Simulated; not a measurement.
Species: 2,3,3,3-tetrafluoropropene, C$_{3}$H$_{2}$F$_{4}$, net charge 0, singlet state. 
Structure (B3LYP-D3(BJ)/def2-TZVP minimum search):
```
C
C 1 1.3164
F 1 1.3411 2 122.78
H 2 1.0781 1 120.11 3 180.00
H 2 1.0803 4 119.42 1 180.00
C 1 1.5072 2 126.27 4 0.00
F 6 1.3412 1 111.25 2 0.00
F 6 1.3445 7 108.00 1 -122.11
F 6 1.3445 7 108.00 8 -115.77
```

Basis-set convergence of Hartree-Fock and CCSD(T) correlation energies (hartree) with the program. Valence correlation only, unless marked. Spin-orbit coupling is left out. No relativistic terms.

| basis | functions | E(HF) | E(corr, CCSD(T)) |
|---|---|---|---|
| cc-pVDZ | 108 | -512.52729 | -1.18550 |
| cc-pVTZ | 238 | -512.69721 | -1.53358 |
| cc-pVQZ | 445 | -512.73681 | -1.65458 |

Extrapolating the two largest sets (X = 3 and 4) as X^-3: E(corr) = (64·(-1.65458) - 27·(-1.53358))/37 = -1.7429 Eh, an estimate of the basis-set limit. The largest set recovers 94.9 % of it, the smallest 68.0 %.
